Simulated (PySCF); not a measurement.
## Fm⁵⁹⁺: ionisation energy

Fm⁵⁹⁺ [Kr] 4d5 (6S) → Fm⁶⁰⁺ [Kr] 4d4 (5D), as a difference of total energies. Computed with PySCF 2.14 in an even-tempered Gaussian basis (18 s from 8.9 bohr⁻², ratio 2.5; 14 p from 12 bohr⁻², ratio 2.5; 8 d from 12 bohr⁻², ratio 2.5; 4 f from 51 bohr⁻², ratio 2.7; 3 g from 76 bohr⁻², ratio 2.7), with the spin-free X2C one-electron Hamiltonian (Gaussian nucleus). The calculations carry no spin-orbit coupling.

| method | ionisation energy (eV) |
| --- | --- |
| UHF | 3862.3 |
| B97-3 | 3862.3 |
| r2SCANh | 3863.2 |

Spin-orbit coupling is strong in these open shells (close to jj coupling). The scalar numbers leave it out and a first-order estimate fails, so it can dominate the gap to the real levels.

Breit and QED terms and the two-electron picture change are absent.

For comparison: 3810 ± 7 eV (theoretical estimate listed by NIST; NIST Atomic Spectra Database, ionization energies).
